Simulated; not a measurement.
CNO, charge -1, singlet, at a GFN2-xTB geometry (a state made from the parent by changing its charge) (a gas-phase anion, which may not be bound at this level). Base run: R2SCAN/def2-SV(P).

Here is a job for the program.
Input:
```yaml
crystal:
  periodic: [false, false, false]
  atoms:
    - {symbol: N, position_ang: [-0.00000000, -0.00000000, -1.24096110]}
    - {symbol: C, position_ang: [-0.00000000, -0.00000000, -0.07274307]}
    - {symbol: O, position_ang: [0.00000000, 0.00000000, 1.14039827]}
basis:
  gaussian:
    orbitals: def2-SV_P_.json
hamiltonian:
  xc: r2scan
total_charge: -1
```
The basis file holds def2-SV(P) in the JSON format of the Basis Set Exchange.

The base run was repeated with changes; each row names its change, and settings that it needs were set with it.

```csv
change,E (Eh)
base,-167.89330
functional = B2PLYP,-167.82746
functional = lc_wpbe,-167.86722
functional = wB97M-V,-167.93122
functional = blyp,-167.94831
functional = BHLYP,-167.88465
functional = wB97X,-167.93325
functional = PBE-QIDH,-167.72404
functional = pbe0,-167.79420
functional = wB97X-V,-167.92194
functional = hf,-167.06329
functional = cam_b3lyp,-167.91111
functional = PBE0-DH,-167.77352
```

Total energies compare only within one method and basis.

A gas-phase anion may not be bound at this level; its values then depend on the basis.
